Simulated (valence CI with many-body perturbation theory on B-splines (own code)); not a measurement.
Results of a calculation; reference values are marked as such.
**Ladder of approximations for Db⁹⁸⁺**

Method: valence CI with perturbative core correlation (CI+MBPT): five valence electrons over a frozen Dirac-Fock core [He], a basis of 9 s, 9 p, 8 d, 6 f, 3 g, 1 h functions for each j, with the one-electron correlation potential Σ1 (screened to all orders), the two-electron term Σ2, the three-electron term Σ3, Breit, model QED; selected single and double excitations, second order for the rest (own B-spline code, finite nucleus).

The last digits are not significant, and no measured levels were compared; by estimate large intervals hold to a few tenths of a per cent, small ones and those within an open d or f shell to about a per cent. Among the levels kept, up to 1500 cm⁻¹ of a level comes from second order outside the variational space, and about a tenth of that is noise between levels of different J, which matters for small intervals.

Each rung adds one term. CI alone is the Dirac-Coulomb CI over the frozen core; QED comes last and gives the full result, which names the levels. Energies are above (2s^2 2p1/2^2 2p3/2) J=3/2 on the same rung, in × 10³ cm⁻¹.

Levels are named by their leading jj configuration (3d3/2^4 stands for four electrons in 3d with j = 3/2), which in mixed levels can hold well under half, so a name can repeat and another be missing. Letters in brackets count levels of one name in rising energy.

| Level | CI alone | + Σ1 | + Σ2 | + Σ3 | + Breit | Full |
| --- | --- | --- | --- | --- | --- | --- |
| (2s^2 2p1/2 2p3/2^2) J=3/2 | 63608 | 63614 | 63616 | 63614 | 62826 | 62821 |
| (2s^2 2p1/2 2p3/2^2) J=5/2 | 63977 | 63984 | 63985 | 63983 | 62951 | 62947 |
| (2s^2 2p1/2 2p3/2^2) J=1/2 | 64476 | 64482 | 64485 | 64482 | 63766 | 63762 |
| (2s 2p1/2^2 2p3/2^2) J=5/2 | 68660 | 68660 | 68656 | 68653 | 68259 | 67739 |
| (2s 2p1/2^2 2p3/2^2) J=1/2 | 69853 | 69853 | 69850 | 69845 | 69724 | 69203 |
| (2s 2p1/2^2 2p3/2^2) J=3/2 | 70016 | 70016 | 70010 | 70005 | 69744 | 69223 |
| (2s^2 2p3/2^3) J=3/2 | 128445 | 128457 | 128460 | 128456 | 126958 | 126944 |
| (2s 2p1/2 2p3/2^3) J=3/2 [a] | 132620 | 132626 | 132625 | 132621 | 131620 | 131093 |
| (2s 2p1/2 2p3/2^3) J=5/2 | 133235 | 133241 | 133239 | 133234 | 131940 | 131413 |
| (2s 2p1/2 2p3/2^3) J=3/2 [b] | 134135 | 134141 | 134139 | 134133 | 133012 | 132484 |
| (2s 2p1/2 2p3/2^3) J=1/2 | 134019 | 134025 | 134023 | 134017 | 133021 | 132493 |
| (2p1/2^2 2p3/2^3) J=3/2 | 139464 | 139463 | 139454 | 139447 | 138967 | 137928 |
| (2s^2 2p1/2^2 3s) J=1/2 | 138098 | 138100 | 138103 | 138101 | 137967 | 138035 |
| (2s^2 2p1/2^2 3p1/2) J=1/2 | 139585 | 139585 | 139588 | 139585 | 139615 | 139530 |
| (2s^2 2p1/2^2 3p3/2) J=3/2 | 158455 | 158457 | 158458 | 158455 | 158256 | 158176 |
| (2s^2 2p1/2^2 3d3/2) J=3/2 | 159561 | 159564 | 159565 | 159563 | 159369 | 159260 |
| (2s^2 2p1/2^2 3d5/2) J=5/2 | 163671 | 163673 | 163675 | 163673 | 163393 | 163291 |
| (2s 2p3/2^4) J=1/2 | 198123 | 198135 | 198136 | 198130 | 196457 | 195922 |
| (2s^2 2p1/2 2p3/2 3s) J=3/2 [a] | 202137 | 202145 | 202148 | 202144 | 201169 | 201231 |
| (2p1/2 2p3/2^4) J=1/2 | 203647 | 203652 | 203648 | 203641 | 202381 | 201328 |
| (2s^2 2p1/2 2p3/2 3s) J=5/2 | 202459 | 202467 | 202470 | 202466 | 201274 | 201337 |
| (2s^2 2p1/2 2p3/2 3s) J=1/2 | 202276 | 202284 | 202288 | 202284 | 201298 | 201361 |
| (2s^2 2p1/2 2p3/2 3s) J=3/2 [b] | 202533 | 202541 | 202544 | 202540 | 201386 | 201449 |
| (2s^2 2p1/2 2p3/2 3p1/2) J=1/2 | 203569 | 203575 | 203579 | 203575 | 202756 | 202666 |
| (2s^2 2p1/2 2p3/2 3p1/2) J=3/2 [a] | 203680 | 203687 | 203688 | 203684 | 202784 | 202694 |
| (2s^2 2p1/2 2p3/2 3p1/2) J=5/2 | 203911 | 203918 | 203921 | 203917 | 202839 | 202749 |
| (2s^2 2p1/2 2p3/2 3p1/2) J=3/2 [b] | 204517 | 204524 | 204524 | 204520 | 203630 | 203537 |
| (2s 2p1/2^2 2p3/2 3s) J=5/2 | 206659 | 206660 | 206659 | 206654 | 206106 | 205652 |
| (2s^2 2p1/2^2 4s) J=1/2 | 206119 | 206121 | 206123 | 206121 | 205873 | 205834 |
| (2s 2p1/2^2 2p3/2 3s) J=3/2 [a] | 207045 | 207047 | 207045 | 207040 | 206529 | 206076 |
| (2s^2 2p1/2^2 4p1/2) J=1/2 | 206719 | 206720 | 206723 | 206720 | 206510 | 206404 |

Question: How does the ionisation energy move along the ladder, and which term matters most?

Answer: CI alone 35384, + Σ1 35384, + Σ2 35384, + Σ3 35384, + Breit 35348, + QED 35334 eV. The largest step is Breit, -36 eV. NIST lists 35300 ± 500 eV (theoretical).

Run time: the run behind this took 2.8 min (wall time) on one thread of Arm Neoverse V1. The host was shared with other jobs.
